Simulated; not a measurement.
Reaction (redistribution): `C[Se][Se]C` + `C#[C][Hf]([Cl])([Cl])[Cl]` → `C[Se][Hf]([Cl])([Cl])[Cl]` + `C#C[Se]C`

Program: an electronic-structure code. Geometries: PBE0-D4/def2-TZVP. ΔE: electronic, gas phase. CCSD(T)/CBS adds triple-zeta CCSD(T) − MP2 to the extrapolated MP2 energy (def2 sets, frozen cores). DFT in def2-TZVPP. B3LYP here is the variant with VWN-RPA as its local correlation; programs differ in this. HSE06 is defined as in plane-wave codes. Elements past krypton have def2 core potentials. For Hf, Se outer-core shells are correlated without core-valence functions, which leaves a few kJ/mol of doubt a bond. Scalar relativity is left out up to krypton. One conformer a species, not always the lowest.

Question: Is it downhill or uphill in electronic energy at CCSD(T)/CBS, and by how much? (Estimate.)

Answer: Computed: Downhill: ΔE = -3.9 kcal/mol.

Question: What do these levels give: r2SCANh-D4, ωB97X-V, B3LYP, HSE06, MP2/def2-QZVPP, CCSD/CBS(def2)? (Estimate.)

Answer: The calculation gave: r2SCANh-D4 -3.7, ωB97X-V -3.2, B3LYP -0.7, HSE06 -3.3, MP2/def2-QZVPP -6.5, CCSD/CBS(def2) -3.1 kcal/mol.

Largest T1 diagnostic among the species: 0.014.

In def2-TZVPP, CCSD(T) changes the Hartree–Fock value by −5.3 kcal/mol (the triples alone add −0.7 kcal/mol) and MP2 changes it by −7.6 kcal/mol. From PBE to PBE0 (25 % exact exchange), in def2-TZVPP and without D4, ΔE moves by −0.7 kcal/mol. Leaving LDA and LC-ωPBE aside and taking each functional with its dispersion term where it has one, the values, not all of them listed here, spread over 4.7 kcal/mol, from PBE-QIDH to BLYP-D4. LDA lies −4.3 kcal/mol from PBE without D4.

Wall times of runs on species here (7 to 10 atoms): BLYP-D4/def2-TZVPP single point (4 runs), 1.2 to 38 s each; PBE0-D4/def2-TZVP vibrational analysis (3 runs), 2.1 to 2.6 min each. They ran on 2 to 4 threads of various Arm Neoverse and Intel Xeon processors (where recorded). Some hosts were shared, and the program was a development build.
